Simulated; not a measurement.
Question: These are the eigenvalues of the occupied orbitals of an atom or ion with whole-number occupations (hartree). All-electron calculation, Dirac Kohn-Sham, PBEsol, spin-unpolarised, spherical densities, finite nucleus; Fermi nuclear charge, rms radius of each element as measured or else 0.836 A^(1/3) + 0.57 fm. Program: a radial shooting solver on a logarithmic mesh with Libxc functionals.

| orbital | eigenvalue |
|---|---|
| 1s1/2 | -3614.877 |
| 2s1/2 | -658.9809 |
| 2p1/2 | -634.5027 |
| 2p3/2 | -533.4786 |
| 3s1/2 | -162.7712 |
| 3p1/2 | -151.5739 |
| 3p3/2 | -128.7275 |
| 3d3/2 | -110.3947 |
| 3d5/2 | -105.6092 |
| 4s1/2 | -39.97672 |
| 4p1/2 | -35.02654 |
| 4p3/2 | -29.27981 |
| 4d3/2 | -21.22998 |
| 4d5/2 | -20.15896 |
| 4f5/2 | -9.64736 |
| 4f7/2 | -9.38845 |
| 5s1/2 | -8.93378 |
| 5p1/2 | -7.13464 |
| 5p3/2 | -5.92733 |
| 5d3/2 | -3.33703 |
| 5d5/2 | -3.17191 |
| 6s1/2 | -2.24555 |
| 6p1/2 | -1.76440 |

Which element is it, and in what charge state? The configuration may be excited. Open shells, if any, fill j = l - 1/2 first.

Answer: Z = 86, radon, charge +4: Rn4+ in [Hg] 6p2. The list shows which subshells hold electrons but not how many an open one holds; the 1s level, -3614.9 hartree, gives Z - s = 85.0 by -(Z - s)^2/2, which with screening and relativity narrows Z to a few neighbours, and the depths of the outer levels then fix element, charge and occupations together.

Run time: the calculation behind this took 0.22 s of wall time on one thread (processor not recorded).
